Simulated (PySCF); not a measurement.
**Shieldings and the share of exact exchange**

Molecule: SMILES CC(=O)S[SiH3], C2H6OSSi.

Atom-mapped SMILES (the numbers label the heavy atoms): `[CH3:1][C:2](=[O:3])[S:4][SiH3:5]`. Each H is labelled by its parent atom.

GIAO shieldings (ppm, equivalent atoms averaged) in PySCF 2.14.0 with density-fitted response routines on the PBE0-D3(BJ)/def2-SVP geometry, basis pcSseg-2, gas phase, non-relativistic:

| functional | exact exchange (%) | σ(C1) | σ(S4) | σ(Si5) |
| --- | --- | --- | --- | --- |
| BLYP | 0 | 140.2 | 352.3 | 377.8 |
| BP86 | 0 | 144.2 | 371.1 | 388.3 |
| PBE | 0 | 144.6 | 376.5 | 390.7 |
| B3LYP | 20 | 144.3 | 378.3 | 388.9 |
| PBE0 | 25 | 149.2 | 410.0 | 403.8 |
| BHandHLYP | 50 | 149.7 | 417.7 | 406.1 |
| HF | 100 | 158.3 | 483.2 | 439.4 |

Q: Fit each shielding as a line in the percentage of exact exchange.

A: σ(C1) = 143.0 + 0.15 x (rms 1.8 ppm); σ(S4) = 366.3 + 1.15 x (rms 10.1 ppm); σ(Si5) = 384.6 + 0.53 x (rms 5.3 ppm). The functionals also differ in their semilocal parts, which the line can't hold; Hartree–Fock has no correlation at all.

Q: What does the line predict for mPW1PW91 (25 %), and what does the run give?

A: σ(C1): 146.8 predicted, 148.5 computed; σ(S4): 395.1 predicted, 404.9 computed; σ(Si5): 397.9 predicted, 401.8 computed ppm.

Time and hardware: 8 timed runs behind this (inputs of 11 atoms) took 20 to 40 s of wall time each (median 34 s), on one thread of Arm Neoverse V1 or Arm Neoverse V2. Of these: HF/pcSseg-2 NMR shielding, 20 s; PBE0/pcSseg-2 NMR shielding, 32 s; BP86/pcSseg-2 NMR shielding, 39 s; BLYP/pcSseg-2 NMR shielding, 40 s. Each time covers all that its run computed. The hosts were shared with other jobs, which can slow a run.
